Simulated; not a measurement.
`[NH2][GeH]1[CH2][SiH2]1` + `[F][ZnH]` → `[F][Zn][GeH]1[CH2][SiH2]1` + NH₃ at 298.15 K and 1 bar (formal exchange of groups at a Ge–N bond).

Gas-phase electronic energies from the program, PBE0-D4/def2-TZVP geometries. CCSD(T)/CBS is the MP2 limit (def2-TZVPP, def2-QZVPP) plus CCSD(T) − MP2 in def2-TZVPP, frozen cores. This one scheme is used for every species. For Ge outer-core shells are correlated without core-valence functions, which leaves a few kJ/mol of doubt a bond. Scalar relativity is left out up to krypton. Each species was taken in one conformer, which may not be the lowest.

| species | CCSD(T)/CBS energy (Eh) | H − E (kJ/mol) | S (J/(mol·K)) |
| --- | --- | --- | --- |
| `[NH2][GeH]1[CH2][SiH2]1` | -2462.12911 | 221.0 | 343.8 |
| `[F][ZnH]` | -1878.79355 | 32.0 | 233.4 |
| `[F][Zn][GeH]1[CH2][SiH2]1` | -4284.44560 | 164.0 | 392.4 |
| NH₃ | -56.50880 | 100.5 | 192.4 |

H − E and S are ideal-gas, rigid-rotor, harmonic terms from PBE0-D4/def2-TZVP, for one conformer and one mirror image of each species. 1 Eh = 2625.50 kJ/mol, R = 8.31446 J/(mol·K).

By hand: ΔE, ΔH, ΔS and ΔG.

ΔE = (-4284.44560) + (-56.50880) − (-2462.12911) − (-1878.79355) = -0.03174 Eh = -83.3 kJ/mol. Δ(H − E) = 164.0 + 100.5 − 221.0 − 32.0 = 11.5, so ΔH = -71.8 kJ/mol. ΔS = 392.4 + 192.4 − 343.8 − 233.4 = 7.6 J/(mol·K). ΔG = -71.8 − 298.15 × (7.6)/1000 = -74.1 kJ/mol.

By hand: the equilibrium constant, and the temperature at which ΔG would vanish if ΔH and ΔS stayed fixed.

log₁₀ K = −ΔG/(RT ln 10) = 13.0. ΔH and −TΔS have one sign here, so there is no such temperature.

The number of gas molecules stays the same, so ΔS is small and ΔH decides. A doubt of 5 kJ/mol in ΔE shifts log₁₀ K by 0.9 here. Other conformers and mirror images would add mixing entropy, several J/(mol·K) or more a flexible species. Modes under 60 cm⁻¹, often nearly free rotors, make the harmonic entropy too high. These are equilibria of isolated gas molecules and say nothing of rates. Largest T1 diagnostic: 0.018 (customary marks: 0.02 for closed shells, 0.045 for open ones).

ΔS is within the doubt of such terms, so its sign, and with it that verdict, could turn.

Wall times of runs on species here (3 to 11 atoms): PBE0-D4/def2-TZVPP single point (4 runs), 0.46 to 2.4 s each on 2 to 4 threads, plus one NVIDIA H100 GPU for one of the runs; PBE0-D4/def2-TZVP relaxation (4 runs), 2.4 to 47 s each on 2 to 4 threads, plus one NVIDIA H100 GPU for one of the runs; MP2/def2-QZVPP single point, 14 s on 4 threads; PBE0-D4/def2-TZVP vibrational analysis (4 runs), 7.5 s to 1.7 min each on 2 to 4 threads, plus one NVIDIA H100 GPU for one of the runs. They ran on AMD EPYC 7R13 or Intel Xeon 6975P-C. The hosts and some GPUs were shared, so the times are rough. The program was a development build.
